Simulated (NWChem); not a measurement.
|  | SMILES | formula | geometry optimised at |
|---|---|---|---|
| A | CC#C[SiH](F)F | C3H4F2Si | PBE-D3(BJ)/def2-SVP |
| B | [NH]=[Mo]([F])([F])=[S] | MoNHSF2 | PBE0/def2-SVP |
| C | c1sccc1O | C4H4OS | PBE0/def2-SVP |
| D | [S]=[W]([F])([F])([F])[F] | WSF4 | PBE0/def2-SVP |

Q: Rank by dipole moment, lowest first, as NWChem gives it at M06/def2-SVP; def2 core potentials past Kr. Flexible species stand in one conformer each, which need not be the lowest.

A: D (1.08 D), C (1.83 D), B (2.09 D), A (3.70 D)
